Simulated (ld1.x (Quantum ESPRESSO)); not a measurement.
## PBE ultrasoft dataset for Mn, scalar-relativistic all-electron reference.

| Item | Value |
| --- | --- |
| Element | Mn |
| Generator | ld1.x (Quantum ESPRESSO) 7.5 |
| Type | ultrasoft |
| Functional | PBE |
| Relativity | scalar-relativistic |
| Frozen core | [Ne] 3s2 |
| Valence charge | 13 |
| Reference configuration | 3p6 3d5 4s1.75 4p0.25 |
| Partial waves | 4s (bound): rcut 1.80, rcutus 2.45 bohr; 4s channel at 0.55 Ry: rcut 1.80, rcutus 2.45 bohr; 3p (bound): rcut 1.25, rcutus 1.40 bohr; 4p (bound): rcut 1.25, rcutus 1.40 bohr; 3d (bound): rcut 1.30, rcutus 1.45 bohr; 3d channel at 3.85 Ry: rcut 1.30, rcutus 1.45 bohr |
| Local potential | all-electron potential smoothed inside 2.40 bohr (lloc = -1) |
| Core correction | a·sin(br)/r model core, default radius (core density twice the valence density) |
| Augmentation charge | PSQ, radius 1.10 bohr |

All-electron outer shells of the reference configuration (PBE, scalar-relativistic, ld1.x):

```tsv
shell	level (eV)	outermost node (bohr)	outermost maximum (bohr)
2p	-630.60	–	0.19
3s	-86.31	0.34	0.74
3p	-55.03	0.31	0.75
3d	-7.19	–	0.76
4s	-5.38	1.05	2.51
4p	-1.58	1.16	3.38
```

Results:

```json
{
  "Cutoffs needed": "55 Ry and 90 Ry (the cutoffs (Ry, on a coarse ladder) from which the occupation-weighted sum of valence levels, in a spherical-Bessel basis at the reference potential, stays within 10 and 1 mRy of its value at 400 Ry)",
  "Ghost test": "no extra level below or beside the all-electron valence levels (s, p, d, f tested) (spherical-Bessel basis up to 400 Ry, 20 bohr box)",
  "Configuration tests": "1 of 7 tests not solved or not reliable; not counted: 3p6 3d4 4s0 4p0 (solver errors, printed error -1247 eV)",
  "Lowest eigenvalue of the overlap operator": "0.21 (p channel)",
  "Density cutoff estimated by the generator": "352 Ry"
}
```

Generation and tests took about 1.9 s on one core of a shared server CPU.
